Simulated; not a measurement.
Pu34+, configuration [Kr] 4d10 4f14.

Method: non-relativistic Kohn-Sham, TPSS, spin-polarised, spherical densities, point nucleus; meta-GGA in the generalised Kohn-Sham scheme; relativity is left out, which matters for an element this heavy; computed with a radial shooting solver on a logarithmic mesh with Libxc functionals.

Energy parts (hartree):
| part | energy |
|---|---|
| total | -26475.1173 |
| kinetic | 26471.3040 |
| electron-nucleus | -60419.6470 |
| Hartree | 7883.8137 |
| exchange-correlation | -410.5880 |

Orbitals (lengths in bohr, moments of r in powers of bohr; r(max) is where P^2 peaks):
1s: occ. 2; eigenvalue (hartree) -3901.140; r(max) 0.01068
2s: occ. 2; eigenvalue (hartree) -710.7225; r(max) 0.05772
2p: occ. 6; eigenvalue (hartree) -689.3088; r(max) 0.04467
3s: occ. 2; eigenvalue (hartree) -207.7059; r(max) 0.1556
3p: occ. 6; eigenvalue (hartree) -197.2201; r(max) 0.1457
3d: occ. 10; eigenvalue (hartree) -177.7483; r(max) 0.1135
4s: occ. 2; eigenvalue (hartree) -79.12344; r(max) 0.3364
4p: occ. 6; eigenvalue (hartree) -74.20831; r(max) 0.3326
4d: occ. 10; eigenvalue (hartree) -65.08491; r(max) 0.3190
4f: occ. 14; eigenvalue (hartree) -52.49756; r(max) 0.2674

The highest occupied level is 4f at -1428.5 eV. The electron density at the nucleus is 5.992e+05 e/bohr^3. Summed over all electrons, <r^2> = 4.591 bohr^2, which gives a Langevin (diamagnetic) susceptibility term of -3.64 x 10^-6 cm^3/mol. For comparison, the ionisation energy in NIST's Atomic Spectra Database is 1340 eV (theoretical). In exact Kohn-Sham theory the highest level is minus the ionisation energy; the functional's error, spin-orbit coupling or QED terms that a run lacks, the filling of open shells and the uncertainty of a tabulated value can all part the two. The density falls to 0.001 e/bohr^3 at r = 1.07 bohr. Virial ratio -V/T = 2.00014.

Run time: the run behind this needed 0.17 s on one thread (processor not recorded).
